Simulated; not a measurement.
Reactions of `[NH2][InH][AlH][OH]`.

Calculated with an electronic-structure code (gas phase, PBE0-D4/def2-TZVP geometries, no zero-point term in ΔE). CCSD(T)/CBS is the MP2 limit (def2-TZVPP, def2-QZVPP) plus CCSD(T) − MP2 in def2-TZVPP, frozen cores. This one scheme is used for every species, atoms too. For atomizations the MP2-based limit and the directly extrapolated one differ by several kJ/mol either way, and by 10 to 25 for some Ge, Se and Sn compounds, so smaller differences from it don't rank the levels. DFT in def2-TZVPP. Open shells (•) are unrestricted, without spin–orbit coupling. Spin–orbit coupling would lower the free atoms: a little for Al, O; strongly for In. Elements past krypton have def2 core potentials. Bonds to Br, In, Zn are less sure, by a few kJ/mol each and by 10 to 20 or more in all where they break to atoms, as the def2 sets lack core-valence functions. Scalar relativity is left out up to krypton. Each species was taken in one conformer, which may not be the lowest.

```
                                                                             reaction  PBE0-D4 (eV)
          `[NH2][InH][AlH][OH]` + `C[SiH2]Br` → `[NH2][InH][Br]` + `C[SiH2][AlH][OH]`         -0.03
`[NH2][InH][AlH][OH]` + `CC(C)[O][Zn][F]` → `CC(C)[O][InH][NH2]` + `[OH][AlH][Zn][F]`         -0.09
                        `[NH2][InH][AlH][OH]` + H₂O → `[NH2][InH][OH]` + `[OH][AlH2]`          0.28
                  `[NH2][InH][AlH][OH]` + `CBr` → `[CH3][AlH][OH]` + `[NH2][InH][Br]`         -1.61
                                   `[NH2][InH][AlH][OH]` → Al• + 5 H• + In• + N• + O•         26.72
                            `[NH2][InH][AlH][OH]` + H₂ → `[OH][AlH2]` + `[NH2][InH2]`          0.31
```

Problem. Give the CCSD(T)/CBS values in the same order. (An estimate is asked.)

Solution. The calculation gave: 0.02, -0.11, 0.15, -1.67, 27.42, 0.31 eV.

Largest T1 diagnostic: 0.018, for Al•.

Wall times of runs on species here (2 to 16 atoms): PBE0-D4/def2-TZVPP single point (14 runs), 0.05 to 11 s each on 2 to 4 threads, plus one NVIDIA H100 GPU for 2 of the runs; PBE0-D4/def2-TZVP vibrational analysis (13 runs), 0.15 s to 2.5 min each on 2 to 4 threads, plus one NVIDIA H100 GPU for one of the runs. They ran on various AMD EPYC, Arm Neoverse and Intel Xeon processors (where recorded). Some hosts and some GPUs were shared, and the program was a development build.
